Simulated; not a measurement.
Isolated molecules relaxed with PBE0-D4/def2-TZVP; ΔE leaves out vibrations. CBS: MP2 limit from def2 TZ/QZ plus the TZ coupled-cluster correction, frozen cores. This one scheme is used for every species. DFT in def2-TZVPP. Each species was taken in one conformer, which may not be the lowest. Close contacts that the SMILES don't draw, and that count in the energies: S···Al 2.52 Å in `[CH3][Al]([CH3])[CH2]S`.

`[CH3][Al]([CH3])[CH2]S` + `CC(C)S` → `CC(C)[S][Al]([CH3])[CH3]` + CH₃SH  (ligand exchange at the Al–C bond)

`[CH3][Al]([CH3])[CH2]S`:

```xyz
14

C     0.398   -1.451    1.481
Al   -0.036   -0.239    0.009
C    -1.866    0.175   -0.556
C     1.450    0.498   -1.040
S     1.263    1.916    0.146
H     0.255   -2.495    1.181
H     1.436   -1.348    1.808
H    -0.243   -1.281    2.351
H    -2.347   -0.716   -0.975
H    -2.489    0.501    0.282
H    -1.908    0.951   -1.326
H     1.414    0.870   -2.062
H     2.444    0.101   -0.834
H     0.229    2.517   -0.466
```

`CC(C)S`:

```xyz
12

C    -0.983    0.514   -0.735
C    -0.119   -0.530   -0.052
C     1.325   -0.083    0.087
S    -0.824   -1.056    1.544
H    -2.011    0.168   -0.846
H    -0.999    1.440   -0.152
H    -0.584    0.751   -1.726
H    -0.151   -1.457   -0.635
H     1.750    0.147   -0.895
H     1.390    0.821    0.699
H     1.935   -0.854    0.559
H    -0.730    0.140    2.150
```

`CC(C)[S][Al]([CH3])[CH3]`:

Z-matrix (Å, degrees):
```
C
C 1 1.518
H 1 1.094 2 110.1
H 1 1.093 2 110.7 3 -119.4
H 1 1.091 2 111.4 3 120.4
S 2 1.842 1 108.4 3 -179.7
C 2 1.517 1 112.0 3 58.0
H 2 1.092 1 109.0 3 -63.1
Al 6 2.182 2 103.5 1 145.7
H 7 1.093 2 110.6 1 62.3
H 7 1.095 2 110.3 1 -57.4
H 7 1.091 2 111.5 1 -177.7
C 9 1.955 6 119.3 2 -2.0
C 9 1.949 6 116.6 2 179.0
H 13 1.095 9 111.1 6 -69.2
H 13 1.093 9 111.4 6 171.2
H 13 1.094 9 112.3 6 50.2
H 14 1.095 9 110.8 6 -119.4
H 14 1.092 9 112.4 6 1.3
H 14 1.095 9 111.0 6 122.3
```

CH₃SH:

Z-matrix (Å, degrees):
```
C
S 1 1.806
H 1 1.089 2 111.5
H 1 1.089 2 111.5 3 -123.8
H 1 1.090 2 106.2 3 118.1
H 2 1.342 1 97.1 3 61.9
```

Is it downhill or uphill in electronic energy at CCSD(T)/CBS, and by how much? (An estimate is asked.)

Computed: Downhill: ΔE = -102.3 kJ/mol.

What do these levels give: CAM-B3LYP-D4, BHLYP, CAM-B3LYP, RPA@PBE/def2-TZVPP, CCSD/def2-TZVPP, MP2/CBS(def2)? (Best estimate.)

Computed: CAM-B3LYP-D4 -103.4, BHLYP -106.7, CAM-B3LYP -102.1, RPA@PBE/def2-TZVPP -96.2, CCSD/def2-TZVPP -102.0, MP2/CBS(def2) -104.8 kJ/mol.

Largest T1 diagnostic among the species: 0.010.

From BLYP to BHLYP (50 % exact exchange), in def2-TZVPP and without D4, ΔE moves by −6.3 kJ/mol. In def2-TZVPP, CCSD(T) changes the Hartree–Fock value by +15.3 kJ/mol (the triples alone add +1.7 kJ/mol) and MP2 changes it by +12.9 kJ/mol. Leaving LDA and LC-ωPBE aside and taking each functional with its dispersion term where it has one, the values, not all of them listed here, spread over 12.1 kJ/mol, from BHLYP-D4 to PBE-D4. LDA lies +5.7 kJ/mol from PBE without D4.

Wall-clock times of runs on species here (6 to 20 atoms): BHLYP-D4/def2-TZVPP single point (4 runs), 0.4 to 4.3 s each on 3 to 4 threads, plus one NVIDIA H100 GPU for one of the runs; LC-wPBE/def2-TZVPP single point (2 runs), 0.4 to 3.5 s each on 4 threads; PBE-D4/def2-TZVPP single point (4 runs), 0.4 to 3.3 s each on 3 to 4 threads, plus one NVIDIA H100 GPU for one of the runs; B3LYP-D4/def2-TZVPP single point (4 runs), 0.5 to 7 s each on 3 to 4 threads, plus one NVIDIA H100 GPU for one of the runs; PBE0-D4/def2-TZVP relaxation (4 runs), 2.7 to 34 s each on 3 to 4 threads, plus one NVIDIA H100 GPU for one of the runs; PBE0-D4/def2-TZVP vibrational analysis (3 runs), 7.5 s to 3.8 min each on 4 threads. They ran on Arm Neoverse V2 or Intel Xeon 6975P-C (where recorded). Some hosts and some GPUs were shared, and the program was a development build.
